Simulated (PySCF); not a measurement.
**Substituent chemical shifts**

Parent skeleton `[CH3:1][CH2:2][C:3](=[O:4])[OH:5]`; one hydrogen on atom 1 is replaced by X. Hydrogens on one atom are averaged.

Computed data (PySCF 2.14): GFN2-xTB structure, GIAO PBE0/pcSseg-1 shieldings. Gas phase, single conformer, equivalent nuclei averaged, relativity neglected.

Referencing at the same level of theory: TMS for ¹³C (σ = 186.93 ppm), ¹H (σ = 31.72 ppm); ¹⁷O (σ = 336.08 ppm) vs H2O.

Parent (X = H): C1 10.5, C2 28.6, C3 178.7, O4 437.3, O5 209.2, H(C1) 1.15, H(C2) 2.39 ppm. Effects are Δδ = δ(X) − δ(H), positive for deshielding.

(1) Order these by the shift of C3, most shielded first.
A. X = SOCH3
B. X = 2-thienyl
C. X = OCF3

(2) Order these by the shift of H(C2), most shielded first.
A. X = 2-thienyl
B. X = SOCH3
C. X = CH2Cl

(3) Order these by the shift of O4, most shielded first.
A. X = 2-thienyl
B. X = CH=NH
C. X = SOCH3
D. X = OCF3

## Answers

(1) C (-4.1 ppm), B (-1.3 ppm), A (+0.8 ppm).

(2) A (+0.23 ppm), C (+0.38 ppm), B (+0.66 ppm).

(3) A (-9.7 ppm), B (-6.3 ppm), D (+0.9 ppm), C (+2.8 ppm).

Unscaled 17O shifts of doubly bonded oxygen tend to come out too high, by tens of ppm or more. Experimental scales use liquid or dissolved standards, which lie at an offset from isolated H2O (liquid H2O: subtract about 36 ppm).

Time and hardware: 6 timed runs behind this (PBE0/pcSseg-1 NMR shielding; inputs of 11 to 18 atoms) took 12 to 50 s of wall time each (median 27 s), on one thread of various AMD EPYC and Arm Neoverse processors (where recorded). Some hosts were shared with other jobs.
